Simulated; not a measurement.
All-electron atom: V2+ in [Ar] 3d3.

Method: non-relativistic Kohn-Sham, r2SCAN, spin-polarised, spherical densities, point nucleus; open shells are filled with parallel spins first; meta-GGA in the generalised Kohn-Sham scheme; computed with a radial shooting solver on a logarithmic mesh with Libxc functionals.

Energy parts (eV):
part                      energy
total                 -25661.590
kinetic                25640.272
electron-nucleus      -60489.999
Hartree                10406.817
exchange-correlation   -1218.679

Orbitals (lengths in bohr, moments of r in powers of bohr; <r^-3> diverges for s and p1/2; r(max) is where P^2 peaks; r(90%) holds 90 % of the orbital's charge):
orbital  occ.  eigenvalue (eV)  <r^-3>  r(90%)  <1/r>   r(max)
1s down     1        -5362.795       -   0.119  22.52  0.04411
1s up       1        -5362.760       -   0.119  22.52  0.04411
2s up       1        -619.3998       -   0.481  4.750   0.2578
2s down     1        -618.0193       -   0.480  4.758   0.2576
2p up       3        -523.5927   302.0   0.451  4.676   0.2093
2p down     3        -522.5487   303.0   0.450  4.683   0.2091
3s up       1         -89.4427       -    1.43  1.466   0.8261
3s down     1         -85.6053       -    1.44  1.460   0.8267
3p up       3         -63.0646   35.15    1.56  1.343   0.8488
3p down     3         -59.2074   34.76    1.57  1.337   0.8502
3d up       3         -22.4690   2.800    2.19  1.019   0.8867
3d down     0         -18.4720   2.775    2.24  1.011   0.8934

The highest occupied level is 3d up at -22.469 eV. The spin density at the nucleus is -0.595 e/bohr^3 (1s 0.022, 2s -1.107, 3s 0.490), a Fermi contact field of -31.2 T. For comparison, the ionisation energy in NIST's Atomic Spectra Database is 29.311 eV (measured). In exact Kohn-Sham theory the highest level is minus the ionisation energy, but local and semilocal functionals leave it too shallow, through self-interaction and a potential that decays too fast; potentials with the right tail come closer. Virial ratio -V/T = 2.00083. The density falls to 0.001 e/bohr^3 at r = 3.10 bohr. Summed over all electrons, <r^2> = 16.57 bohr^2, which gives a Langevin (diamagnetic) susceptibility term of -13.1 x 10^-6 cm^3/mol. The electron density at the nucleus is 8175 e/bohr^3. Spin moment in Bohr magnetons: 3.

Run time: the calculation behind this took 0.1 s of wall time on one thread (processor not recorded).
